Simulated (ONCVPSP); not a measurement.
Scattering properties, ONCV potential for Ra (Z = 88)

ONCVPSP 4.0.1 input, shortened (lines: element, Z, core and valence counts, functional; n l f; lmax; l rc ep ncon nbas qcut; lloc lpopt rc5 dvloc0; l nproj debl; icmod fcfact rcfact), PBEsol, scalar-relativistic:

```
  Ra 88.00   13    4  -116133      upf
    1    0    2.00
    2    0    2.00
    2    1    6.00
    3    0    2.00
    3    1    6.00
    3    2   10.00
    4    0    2.00
    4    1    6.00
    4    2   10.00
    4    3   14.00
    5    0    2.00
    5    1    6.00
    5    2   10.00
    6    0    2.00
    6    1    6.00
    6    2    0.50
    7    0    1.50
    2
    0    3.05    0.00    4    8    5.10
    1    2.95    0.00    4    7    4.90
    2    3.30    0.00    3    6    3.40
    4    5    2.35    2.00
    0    2    3.50
    1    2    3.60
    2    2    2.80
    1    0.65    0.00
```

The phase is arctan(r·R′/R) of the radial function R(r), unwrapped; energies in Ha, scanned from -3 to 5 Ha. A pole is an energy at which the radial function vanishes at the test radius. The pseudo phase is shifted by a multiple of π to meet the all-electron one at the reference energy, and phase errors are pseudo minus all-electron; the curves can meet again beyond the range given. Levels narrower than the energy grid can be missing from the lists of poles. n/a: not evaluated, since a narrow level or a reset projector energy made the automatic matching unsafe.

Question: For each channel, where are the poles, and over which energies does the pseudopotential scatter like the atom?

Answer:

```json
{"channel": "s", "radius (bohr)": "3.10", "reference energy (Ha)": "-0.12", "poles, all-electron": "-1.22, 1.53", "poles, pseudo": "-1.22, 1.50, 4.22", "unbroken range about the reference energy with phases within 0.05 rad": "below 2.4", "phase error 1 Ha above the reference energy (rad)": "-0.002"}
{"channel": "p", "radius (bohr)": "2.99", "reference energy (Ha)": "-0.60", "poles, all-electron": "-0.36, 2.68", "poles, pseudo": "-0.36, 2.68", "unbroken range about the reference energy with phases within 0.05 rad": "below 0.6", "phase error 1 Ha above the reference energy (rad)": "-0.014"}
{"channel": "d", "radius (bohr)": "3.35", "reference energy (Ha)": "-0.04", "poles, all-electron": "0.47, 2.94", "poles, pseudo": "0.46, 2.94", "unbroken range about the reference energy with phases within 0.05 rad": "n/a", "phase error 1 Ha above the reference energy (rad)": "n/a"}
```

Phases in the d channel:

| E (Ha) | all-electron | pseudo |
| --- | --- | --- |
| -2.98 | 1.428 | -1.714 |
| -2.76 | 1.421 | -1.720 |
| -2.54 | 1.396 | -1.728 |
| -2.32 | -1.737 | -1.737 |
| -2.10 | -1.748 | -1.748 |
| -1.88 | -1.761 | -1.761 |
| -1.66 | -1.777 | -1.778 |
| -1.44 | -1.798 | -1.799 |
| -1.22 | -1.826 | -1.827 |
| -1.00 | -1.867 | -1.868 |
| -0.78 | -1.934 | -1.935 |
| -0.56 | -2.062 | -2.063 |
| -0.34 | -2.414 | -2.416 |
| -0.12 | -3.619 | -3.619 |
| 0.10 | -4.399 | -4.399 |
| 0.32 | -4.628 | -4.630 |
| 0.54 | -4.747 | -4.750 |
| 0.76 | -4.846 | -4.853 |
| 0.98 | -4.976 | -4.990 |
| 1.20 | -5.260 | -5.307 |
| 1.42 | -6.334 | -6.479 |
| 1.64 | -7.335 | -7.368 |
| 1.86 | -7.591 | -7.600 |
| 2.08 | -7.696 | -7.699 |
| 2.30 | -7.755 | -7.757 |
| 2.52 | -7.796 | -7.797 |
| 2.74 | -7.828 | -7.828 |
| 2.96 | -7.856 | -7.856 |
| 3.18 | -7.883 | -7.884 |
| 3.40 | -7.911 | -7.915 |
| 3.62 | -7.945 | -7.955 |
| 3.84 | -7.992 | -8.022 |
| 4.06 | -8.072 | -8.185 |
| 4.28 | -8.257 | -9.156 |
| 4.50 | -9.062 | -10.604 |
| 4.72 | -10.420 | -10.818 |
| 4.94 | -10.721 | -10.894 |

Run time: the ONCVPSP run behind this took 5.8 s on one thread (processor not recorded).
